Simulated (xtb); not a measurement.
F4Ti, singlet, at the geometry that GFN2-xTB gives for the triplet. This is a flattened tetrahedron, not the regular tetrahedron of the singlet ground state, so the values below are not those of the relaxed molecule.

The xtb input:
```
$ xtb mol.xyz --gfn 1 --chrg 0 --uhf 0 --json

# file mol.xyz
5

Ti    -0.00000000    -0.00000000    -0.00000000
F      1.25633748     0.24806843    -1.23212847
F      1.13924286    -0.58019840     1.23432488
F     -1.27182203    -0.37572621    -1.18294586
F     -1.12375831     0.70785618     1.18074945
```

### Question
Give the HOMO-LUMO gap at the level GFN1-xTB run with xtb.

### Answer
3.01 eV

### Question
Estimate the dipole moment that GFN1-xTB returns for this input.

### Answer
0.00 D

### Question
What partial charges in atom order does GFN1-xTB give?

### Answer
Ti1 1.17, F2 -0.29, F3 -0.29, F4 -0.29, F5 -0.29

### Question
What total energy does GFN1-xTB give?

### Answer
-21.9728 Eh
